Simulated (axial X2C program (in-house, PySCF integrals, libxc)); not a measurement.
# TsCl: cheaper levels and CCSD(T), with spin–orbit coupling

Calculated with an in-house all-electron X2C program for linear molecules (integrals from PySCF). Two-component (2c) means X2C with spin–orbit coupling and atomic mean-field two-electron Coulomb and Gaunt terms. Basis: Ts dyall-cv3z [14s16p11d8f1g], Cl dyall-av3z [9s8p3d2f] (cores contracted in-house); Gaussian nuclei, density fitting, unrestricted open shells. Masses: Ts 294 u (mass number), Cl 34.969 u.

State: Ω = 0 (closed shell); fragments Ts + Cl.

| level | Re (Å) | ωe (cm⁻¹) | De (eV) |
| --- | --- | --- | --- |
| PBE0 | 2.670 | 280.1 | 2.49 |
| HF | 2.710 | 273.9 | 1.18 |
| MP2 | 2.680 | 284.8 | 2.47 |
| CCSD | 2.693 | 278.7 | 2.24 |
| r2SCAN0 | 2.664 | 284.7 | 2.37 |

Correlated methods: 14 electrons correlated (number of frozen shells: Ts 6 s, 5 p, 4 d, 2 f; Cl 2 s, 1 p), 244 virtual spin orbitals or spinors in MP2, 90 natural virtuals in coupled cluster.

CCSD(T), same Hamiltonian and basis:

Re = 2.697 Å, ωe = 276.5 cm⁻¹, De = 2.34 eV; T1 = 0.012 (Lee–Taylor normalisation).

(1) Give the differences from CCSD(T) in the columns below.

The state is one determinant whose occupation by symmetry is held fixed; it was picked as the lowest of a PBE0 search that is not exhaustive. The closed shell is kept restricted, so the energy runs too high when the bond is stretched far. Dissociation energies refer to the lowest single-determinant-based atoms at the same level and basis. Coupled cluster ran in a truncated set of natural virtual spinors; the MP2 energy of the rest was added. (T) has no such correction and the atoms are truncated less, which lowers De at CCSD(T) by a hundredth of an eV or more. In 2c an atomic determinant is not the ground J level, so De misses part of the atomic spin–orbit lowering. This holds for PBE0, r2SCAN0. Without a current term, density functionals place determinants with orbital angular momentum somewhat too high. With the outer-core shells frozen, correlated bond lengths of heavy atoms tend to come out a few hundredths of an ångström too long.

Answers

(1) 

| level | ΔRe (Å) | Δωe (cm⁻¹) | ΔDe (eV) |
| --- | --- | --- | --- |
| PBE0 | -0.027 | 3.6 | 0.15 |
| HF | 0.013 | -2.6 | -1.16 |
| MP2 | -0.017 | 8.3 | 0.13 |
| CCSD | -0.004 | 2.2 | -0.10 |
| r2SCAN0 | -0.033 | 8.2 | 0.03 |

Run times: 5 timed runs behind this (inputs of 2 atoms) took 6.7 to 67 s of wall time each (median 9.8 s), on one thread of Intel Xeon at 2.3 GHz. The hosts were shared with other jobs.
